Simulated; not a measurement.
CH$_{3}$S (SMILES C[S]), doublet, geometry from GFN2-xTB.

The input:
Input:
```yaml
crystal:
  periodic: [false, false, false]
  atoms:
    - {symbol: C, position_ang: [0.01437225, 1.10467196, 0.00732222]}
    - {symbol: S, position_ang: [-0.00894335, -0.68739846, -0.00455636]}
    - {symbol: H, position_ang: [1.04719307, 1.44329523, 0.02596812]}
    - {symbol: H, position_ang: [-0.50936900, 1.45780609, 0.89203890]}
    - {symbol: H, position_ang: [-0.48096403, 1.46924225, -0.88903858]}
basis:
  gaussian:
    orbitals: cc-pVTZ
hamiltonian:
  xc: blyp
magnetization: {spin_polarized: true, initial_magnetization: 1}
```

Task: What does this run give for the total energy, <S^2>, number of basis functions?

Result: 
| Quantity | Result |
|---|---|
| total energy | -438.0632 Eh |
| <S^2> | 0.753 |
| number of basis functions | 106 |

Task: Roughly what does it cost on one core?

Result: roughly 30 core-seconds.
